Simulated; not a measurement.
The numbers below are computed, except where a source is named.
Tb56+, configuration [He] 2s1.75 2p5 3d0.25 (fractional occupations, a model configuration).

Code: a radial shooting solver on a logarithmic mesh with Libxc functionals. Model: Dirac Kohn-Sham, PBE, spin-unpolarised, spherical densities, finite nucleus; open shells are shared between the two j in proportion to 2j + 1; Fermi nuclear charge, rms radius 5.06 fm.

Energy parts (Ry):
part                       energy
total                 -15621.2087
kinetic                17461.8977
electron-nucleus      -34009.6465
Hartree                 1135.3675
exchange-correlation    -208.8274

Orbitals (lengths in bohr, moments of r in powers of bohr; r(max) is where P^2 peaks; r(90%) holds 90 % of the orbital's charge):
| orbital | occ. | eigenvalue (Ry) | r(max) | r(90%) |
|---|---|---|---|---|
| 1s1/2 | 2 | -4162.983 | 0.01363 | 0.0389 |
| 2s1/2 | 1.75 | -954.4805 | 0.07663 | 0.138 |
| 2p1/2 | 1.66667 | -930.6260 | 0.05760 | 0.121 |
| 2p3/2 | 3.33333 | -872.4553 | 0.06331 | 0.130 |
| 3s1/2 | 0 | -399.3654 | 0.2022 | 0.307 |
| 3p1/2 | 0 | -391.2212 | 0.1879 | 0.294 |
| 3p3/2 | 0 | -375.2053 | 0.1977 | 0.306 |
| 3d3/2 | 0.1 | -365.3474 | 0.1506 | 0.268 |
| 3d5/2 | 0.15 | -361.2929 | 0.1534 | 0.272 |

The highest occupied level is 3d5/2 at -4915.6 eV. The configuration is held as typed, so some empty levels lie below it. The electron density at the nucleus is 6.59e+05 e/bohr^3. The density falls to 0.001 e/bohr^3 at r = 0.50 bohr.

Run time: the calculation behind this took 0.05 s of wall time on one thread (processor not recorded).
